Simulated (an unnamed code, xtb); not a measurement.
Molecule: CHO (charge +1, singlet). It need not be the lowest isomer of its formula. SMILES: [OH+][C]

Atoms: H1, O2, C3. Bonds: H1-O2, O2-C3.

Optimised bond lengths (Å) and angles (degrees) at several levels: GFN-FF with xtb; GFN1-xTB with xtb; GFN2-xTB with xtb; HF/def2-TZVP with the unnamed code; MP2/def2-TZVP with the unnamed code.

```json
[
 {"coordinate": "H1-O2", "GFN-FF": "0.979", "GFN1-xTB": "0.991", "GFN2-xTB": "___", "HF/def2-TZVP": "0.974", "MP2/def2-TZVP": "0.999"},
 {"coordinate": "O2-C3", "GFN-FF": "1.174", "GFN1-xTB": "1.128", "GFN2-xTB": "___", "HF/def2-TZVP": "1.133", "MP2/def2-TZVP": "1.158"},
 {"coordinate": "H1-O2-C3", "GFN-FF": "180.0", "GFN1-xTB": "180.0", "GFN2-xTB": "180.0", "HF/def2-TZVP": "180.0", "MP2/def2-TZVP": "180.0"}
]
```

### Question
Some entries are withheld; supply them.

### Answer

- H1-O2, GFN2-xTB: 1.004
- O2-C3, GFN2-xTB: 1.110
